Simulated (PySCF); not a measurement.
Isomers of C2H8O3Si2.

All values: B3LYP/def2-SVPD (PySCF) at GFN2-xTB geometries, gas phase, one conformer each. Core orbitals are frozen in the response; Δα² is half the sum of the squared differences of the principal polarisabilities.

Question: Rank by polarisability anisotropy Δα, lowest first.
A. `[O:1]=[CH:2][SiH2:3][O:4][CH2:5][O:6][SiH3:7]` with O1–C2–Si3–O4 -174°, C2–Si3–O4–C5 -179°, Si3–O4–C5–O6 57°, O4–C5–O6–Si7 65°
B. `[O:1]=[C:2]([CH2:3][SiH2:4][OH:5])[O:6][SiH3:7]` with O1–C2–C3–Si4 -66°, C2–C3–Si4–O5 47°, C3–Si4–O5–H -17°, O1–C2–O6–Si7 1°
C. `[CH3:1][CH:2]1[O:3][SiH2:4][O:5][SiH2:6][O:7]1` with C1–C2–O3–Si4 157°, C2–O3–Si4–O5 -20°, O3–Si4–O5–Si6 1°, Si4–O5–Si6–O7 -1°
D. `[O:1]=[C:2]([CH2:3][O:4][SiH3:5])[SiH2:6][OH:7]` with O1–C2–C3–O4 0°, C2–C3–O4–Si5 0°, O1–C2–Si6–O7 178°, C2–Si6–O7–H 180°
E. `[CH3:1][Si@H:2]1[O:3][CH2:4][O:5][SiH2:6][O:7]1` with C1–Si2–O3–C4 151°, Si2–O3–C4–O5 -47°, O3–C4–O5–Si6 40°, C4–O5–Si6–O7 -18°
F. `[CH2:1]=[CH:2][O:3][Si@H:4]([OH:5])[O:6][SiH3:7]` with C1–C2–O3–Si4 1°, C2–O3–Si4–O5 -58°, O3–Si4–O5–H -161°, O3–Si4–O6–Si7 29°

Answer: C (1.43 Å³), E (1.90 Å³), A (3.23 Å³), B (3.71 Å³), F (4.08 Å³), D (4.83 Å³).

Question: Rank by dipole moment, lowest first.
A. `[CH2:1]=[CH:2][O:3][Si@H:4]([OH:5])[O:6][SiH3:7]` with C1–C2–O3–Si4 1°, C2–O3–Si4–O5 -58°, O3–Si4–O5–H -161°, O3–Si4–O6–Si7 29°
B. `[O:1]=[C:2]([SiH3:3])[O:4][CH2:5][O:6][SiH3:7]` with O1–C2–O4–C5 -1°, C2–O4–C5–O6 -78°, O4–C5–O6–Si7 71°
C. `[OH:1][Si@@H:2]1[CH2:3][CH2:4][Si@H:5]([OH:6])[O:7]1` with H–O1–Si2–C3 71°, C4–Si5–O6–H -160°, O1–Si2–C3–C4 -101°, Si2–C3–C4–Si5 -26°, C3–C4–Si5–O6 140°, C4–Si5–O7–Si2 -13°
D. `[CH3:1][Si@H:2]1[O:3][CH2:4][O:5][SiH2:6][O:7]1` with C1–Si2–O3–C4 151°, Si2–O3–C4–O5 -47°, O3–C4–O5–Si6 40°, C4–O5–Si6–O7 -18°
E. `[O:1]=[C:2]([CH2:3][O:4][SiH3:5])[SiH2:6][OH:7]` with O1–C2–C3–O4 0°, C2–C3–O4–Si5 0°, O1–C2–Si6–O7 178°, C2–Si6–O7–H 180°
F. `[O:1]=[CH:2][SiH2:3][O:4][CH2:5][O:6][SiH3:7]` with O1–C2–Si3–O4 -174°, C2–Si3–O4–C5 -179°, Si3–O4–C5–O6 57°, O4–C5–O6–Si7 65°

Answer: D (0.49 D), A (0.90 D), C (1.21 D), B (1.57 D), F (2.90 D), E (4.99 D).

Question: Rank by HOMO energy, highest first.
A. `[O:1]=[C:2]([CH2:3][SiH2:4][OH:5])[O:6][SiH3:7]` with O1–C2–C3–Si4 -66°, C2–C3–Si4–O5 47°, C3–Si4–O5–H -17°, O1–C2–O6–Si7 1°
B. `[O:1]=[C:2]([CH2:3][O:4][SiH3:5])[SiH2:6][OH:7]` with O1–C2–C3–O4 0°, C2–C3–O4–Si5 0°, O1–C2–Si6–O7 178°, C2–Si6–O7–H 180°
C. `[OH:1][Si@@H:2]1[CH2:3][O:4][CH2:5][SiH2:6][O:7]1` with H–O1–Si2–C3 151°, O1–Si2–C3–O4 -100°, Si2–C3–O4–C5 -65°, C3–O4–C5–Si6 78°, O4–C5–Si6–O7 -42°
D. `[O:1]=[C:2]([SiH3:3])[O:4][CH2:5][O:6][SiH3:7]` with O1–C2–O4–C5 -1°, C2–O4–C5–O6 -78°, O4–C5–O6–Si7 71°
E. `[CH2:1]=[CH:2][O:3][Si@H:4]([OH:5])[O:6][SiH3:7]` with C1–C2–O3–Si4 1°, C2–O3–Si4–O5 -58°, O3–Si4–O5–H -161°, O3–Si4–O6–Si7 29°
F. `[O:1]=[CH:2][CH2:3][O:4][SiH2:5][O:6][SiH3:7]` with O1–C2–C3–O4 -1°, C2–C3–O4–Si5 20°, C3–O4–Si5–O6 53°, O4–Si5–O6–Si7 -79°

Answer: C (-6.53 eV), E (-6.86 eV), B (-7.05 eV), F (-7.62 eV), D (-7.84 eV), A (-8.25 eV).

All values together:

| SMILES | μ (D) | HOMO (eV) | LUMO (eV) | α (Å³) | Δα (Å³) |
| --- | --- | --- | --- | --- | --- |
| O=C([SiH3])OCO[SiH3] | 1.57 | -7.84 | -1.30 | 12.98 | 3.59 |
| O=C[SiH2]OCO[SiH3] | 2.90 | -6.91 | -1.94 | 12.75 | 3.23 |
| O[Si@@H]1CC[Si@@H](O)O1 | 0.82 | -7.62 | -0.03 | 11.52 | 1.72 |
| O[Si@@H]1CC[Si@H](O)O1 | 1.21 | -7.80 | -0.12 | 11.54 | 1.72 |
| O=CCO[SiH2]O[SiH3] | 2.90 | -7.62 | -1.61 | 12.29 | 2.02 |
| O=COC[SiH2][SiH2]O | 1.63 | -7.70 | -0.83 | 13.32 | 3.12 |
| CC1O[SiH2]O[SiH2]O1 | 0.67 | -7.73 | -0.08 | 11.54 | 1.43 |
| C[Si@H]1OCO[SiH2]O1 | 0.49 | -7.70 | 0.11 | 11.51 | 1.90 |
| C=CO[Si@H](O)O[SiH3] | 0.90 | -6.86 | -0.28 | 12.38 | 4.08 |
| O=C(C[SiH2]O)O[SiH3] | 2.38 | -8.25 | -0.80 | 12.57 | 3.71 |
| O[Si@@H]1COC[SiH2]O1 | 1.13 | -6.53 | -0.21 | 12.00 | 1.98 |
| O=C(CO[SiH3])[SiH2]O | 4.99 | -7.05 | -1.93 | 12.91 | 4.83 |

Conformers: `[O:1]=[C:2]([SiH3:3])[O:4][CH2:5][O:6][SiH3:7]` with O1–C2–O4–C5 -1°, C2–O4–C5–O6 -78°, O4–C5–O6–Si7 71°; `[O:1]=[CH:2][SiH2:3][O:4][CH2:5][O:6][SiH3:7]` with O1–C2–Si3–O4 -174°, C2–Si3–O4–C5 -179°, Si3–O4–C5–O6 57°, O4–C5–O6–Si7 65°; `[OH:1][Si@@H:2]1[CH2:3][CH2:4][Si@@H:5]([OH:6])[O:7]1` with H–O1–Si2–C3 90°, C4–Si5–O6–H 89°, O1–Si2–C3–C4 -142°, Si2–C3–C4–Si5 31°, C3–C4–Si5–O6 -142°, C4–Si5–O7–Si2 8°; `[OH:1][Si@@H:2]1[CH2:3][CH2:4][Si@H:5]([OH:6])[O:7]1` with H–O1–Si2–C3 71°, C4–Si5–O6–H -160°, O1–Si2–C3–C4 -101°, Si2–C3–C4–Si5 -26°, C3–C4–Si5–O6 140°, C4–Si5–O7–Si2 -13°; `[O:1]=[CH:2][CH2:3][O:4][SiH2:5][O:6][SiH3:7]` with O1–C2–C3–O4 -1°, C2–C3–O4–Si5 20°, C3–O4–Si5–O6 53°, O4–Si5–O6–Si7 -79°; `[O:1]=[CH:2][O:3][CH2:4][SiH2:5][SiH2:6][OH:7]` with O1–C2–O3–C4 -1°, C2–O3–C4–Si5 26°, O3–C4–Si5–Si6 -95°, C4–Si5–Si6–O7 -158°, Si5–Si6–O7–H 179°; `[CH3:1][CH:2]1[O:3][SiH2:4][O:5][SiH2:6][O:7]1` with C1–C2–O3–Si4 157°, C2–O3–Si4–O5 -20°, O3–Si4–O5–Si6 1°, Si4–O5–Si6–O7 -1°; `[CH3:1][Si@H:2]1[O:3][CH2:4][O:5][SiH2:6][O:7]1` with C1–Si2–O3–C4 151°, Si2–O3–C4–O5 -47°, O3–C4–O5–Si6 40°, C4–O5–Si6–O7 -18°; `[CH2:1]=[CH:2][O:3][Si@H:4]([OH:5])[O:6][SiH3:7]` with C1–C2–O3–Si4 1°, C2–O3–Si4–O5 -58°, O3–Si4–O5–H -161°, O3–Si4–O6–Si7 29°; `[O:1]=[C:2]([CH2:3][SiH2:4][OH:5])[O:6][SiH3:7]` with O1–C2–C3–Si4 -66°, C2–C3–Si4–O5 47°, C3–Si4–O5–H -17°, O1–C2–O6–Si7 1°; `[OH:1][Si@@H:2]1[CH2:3][O:4][CH2:5][SiH2:6][O:7]1` with H–O1–Si2–C3 151°, O1–Si2–C3–O4 -100°, Si2–C3–O4–C5 -65°, C3–O4–C5–Si6 78°, O4–C5–Si6–O7 -42°; `[O:1]=[C:2]([CH2:3][O:4][SiH3:5])[SiH2:6][OH:7]` with O1–C2–C3–O4 0°, C2–C3–O4–Si5 0°, O1–C2–Si6–O7 178°, C2–Si6–O7–H 180°.

Cost: 12 timed runs behind this (TDDFT B3LYP/def2-SVPD; inputs of 15 atoms) took 42 s to 1.7 min of wall time each (median 76 s), on one thread of Arm Neoverse N1 or Arm Neoverse V1. The hosts were shared with other jobs.
